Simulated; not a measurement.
Computed with an electronic-structure code on PBE0-D4/def2-TZVP structures; ΔE is electronic, products minus reactants. CCSD(T)/CBS adds triple-zeta CCSD(T) − MP2 to the extrapolated MP2 energy (def2 sets, frozen cores). This one scheme is used for every species. Functionals use def2-TZVPP. One conformer a species, not always the lowest.

Reaction (ligand exchange at the Si–C bond): `BC[SiH]1CC1` + PH₃ → `P[SiH]1CC1` + `BC`

(1) Is it downhill or uphill in electronic energy at CCSD(T)/CBS, and by how much? (Estimate.)

(2) What do these levels give: BLYP-D4, PBE0-D4, ωB97X-V, BLYP, r2SCAN, r2SCAN0, BHLYP, RPA@PBE/def2-TZVPP, CCSD(T)/def2-SVP, MP2/def2-TZVPP, CCSD/def2-TZVPP, MP2/def2-QZVPP? (Estimate.)

(3) What do rigid-rotor, harmonic-oscillator terms from PBE0-D4/def2-TZVP frequencies (298.15 K, 1 bar) make of the CCSD(T)/CBS value? (Estimate.)

Largest T1 diagnostic among the species: 0.013.

## Answers

(1) The calculation gave: Downhill: ΔE = -8.0 kJ/mol.

(2) The program gave: BLYP-D4 -7.7, PBE0-D4 -8.5, ωB97X-V -9.8, BLYP -13.2, r2SCAN -6.8, r2SCAN0 -8.8, BHLYP -15.3, RPA@PBE/def2-TZVPP -4.7, CCSD(T)/def2-SVP -5.6, MP2/def2-TZVPP -5.3, CCSD/def2-TZVPP -8.8, MP2/def2-QZVPP -6.4 kJ/mol.

(3) The program gave: ΔZPE = +3.1 kJ/mol, ΔH = -4.5 kJ/mol, ΔS = 24 J/(mol·K), ΔG = -11.6 kJ/mol.

In def2-TZVPP, CCSD(T) changes the Hartree–Fock value by +18.3 kJ/mol (the triples alone add +2.8 kJ/mol) and MP2 changes it by +18.9 kJ/mol. Leaving LDA and LC-ωPBE aside and taking each functional with its dispersion term where it has one, the values, not all of them listed here, spread over 9.0 kJ/mol, from BHLYP-D4 to ωB97M-V. LDA lies +12.8 kJ/mol from PBE without D4.

Wall times of runs on species here (4 to 14 atoms): CCSD(T)/def2-SVP single point (4 runs), 0.2 to 6 s each; LC-wPBE/def2-TZVPP single point (3 runs), 1.5 to 4.5 s each; wB97M-V/def2-TZVPP single point (4 runs), 2.8 to 19 s each; PBE0-D4/def2-TZVP vibrational analysis (4 runs), 8.5 s to 4.2 min each. They ran on 2 to 4 threads of Arm Neoverse V1 or virtual AMD Turin (where recorded). Some hosts were shared, and the program was a development build.
